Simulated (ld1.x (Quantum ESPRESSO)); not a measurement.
## Varying the TM semilocal potential for Pu

Base potential:

* Element: Pu
* Generator: ld1.x (Quantum ESPRESSO) 7.5
* Type: norm-conserving Troullier–Martins (semilocal form)
* Functional: PBE
* Relativity: scalar-relativistic
* Frozen core: [Rn]
* Valence charge: 8
* Reference configuration: 5f6 6d0 7s2 7p0
* Partial waves: 7s (bound): rc 3.45 bohr; 6d (bound, empty): rc 2.60 bohr; 5f (bound): rc 1.55 bohr; 7p (bound, empty): rc 3.75 bohr
* Local potential: the p channel
* Core correction: Bessel-smoothed model core inside 1.30 bohr

All-electron outer shells of the reference configuration (PBE, scalar-relativistic, ld1.x):

```json
{"shell": "6s", "level (eV)": "-49.01", "outermost node (bohr)": "0.75", "outermost maximum (bohr)": "1.29"}
{"shell": "6p", "level (eV)": "-22.38", "outermost node (bohr)": "0.85", "outermost maximum (bohr)": "1.56"}
{"shell": "7s", "level (eV)": "-3.85", "outermost node (bohr)": "1.69", "outermost maximum (bohr)": "3.47"}
{"shell": "5f", "level (eV)": "-1.97", "outermost node (bohr)": "0.42", "outermost maximum (bohr)": "0.99"}
{"shell": "6d", "level (eV)": "-1.32", "outermost node (bohr)": "1.03", "outermost maximum (bohr)": "2.48"}
{"shell": "7p", "level (eV)": "-0.96", "outermost node (bohr)": "2.19", "outermost maximum (bohr)": "5.18"}
```

Cutoffs, loose and tight: the cutoffs (Ry, on a coarse ladder) from which the occupation-weighted sum of valence levels, in a spherical-Bessel basis at the reference potential, stays within 10 and 1 mRy of its value at 400 Ry. They do not see the model core or the augmentation charge, which bear on the density cutoff. Test errors are all-electron minus pseudo excitation energies from the reference, over the configurations 5f6 6d0 7s1 7p0; 5f6 6d0 7s0 7p0; 5f5 6d0 7s0 7p0; 5f6 6d0 7s1 7p1; 5f6 6d1 7s1 7p0; 5f6 6d0 7s0 7p1; 5f5 6d0 7s2 7p0. A dash means not determined; rows that change the core or the reference have their own tests.

In the semilocal form every listed channel keeps its own potential, so the choice of the local channel does not act on these tests. It acts once the file is put into the separable form.

A semilocal file is local in each channel, so a ghost entry of none says nothing of the separable form that plane-wave codes build from it.

```tsv
change	outcome	cutoff, loose	cutoff, tight	bound ghosts	largest test error (meV)
base	generated	110 Ry	140 Ry	none	-772
all radii but the core radius scaled by about 1.37 (s 4.72, p 5.14, d 3.56, f 2.12 bohr)	generated	80 Ry	90 Ry	none	-1149
wave 7s (bound): rc 3.45 bohr becomes 7s (bound): rc 3.18 bohr	generated	110 Ry	140 Ry	none	-779
wave 6d (bound): rc 2.60 bohr becomes 6d (bound): rc 3.94 bohr	generated	110 Ry	140 Ry	none	-772
wave 7p (bound): rc 3.75 bohr becomes 7p (bound): rc 3.74 bohr	generated	110 Ry	140 Ry	none	-772
core correction Bessel-smoothed model core inside 1.60 bohr	generated	110 Ry	140 Ry	none	-771
local potential the d channel	generated	110 Ry	140 Ry	none	-772
type PAW, which also changes the form from semilocal to separable; waves now 7s (bound): rcut 3.00, rcutus 3.45 bohr; 7s channel at 4.2 Ry: rcut 3.00, rcutus 3.45 bohr; 7p (bound): rcut 3.25, rcutus 3.75 bohr; 7p channel at 0.85 Ry: rcut 3.25, rcutus 3.75 bohr; 6d (bound): rcut 2.25, rcutus 2.60 bohr; 6d channel at 1.55 Ry: rcut 2.25, rcutus 2.60 bohr; 5f (bound): rcut 1.35, rcutus 1.55 bohr; 5f channel at 4.35 Ry: rcut 1.35, rcutus 1.55 bohr; local potential all-electron potential smoothed inside 3.55 bohr (lloc = -1); augmentation BG, radius 1.20 bohr	failed: new_paw_hamiltonian: negative rho	–	–	–	–
```

Problem. What comes out with this change to the base: core [Xe] 4f14 5d10, valence charge 16; reference 5f6 6s2 6p6 6d0 7s2 7p0; waves now 6s (bound): rc 1.95 bohr; 6p (bound): rc 2.55 bohr; 6d (bound): rc 3.35 bohr; 5f (bound): rc 1.60 bohr; local potential the f channel; core correction none?

Solution. outcome: generated, misses its reference levels by 0.38 eV; cutoff, loose: 100 Ry; cutoff, tight: 120 Ry; bound ghosts: none; largest test error (meV): no test is counted, since the test run did not reproduce the reference configuration.

Time and hardware: 9 timed runs behind this (1 unconverged or failed) lasted 0.47 to 7.3 s of wall time each (median 2.8 s), on one thread (processor not recorded).
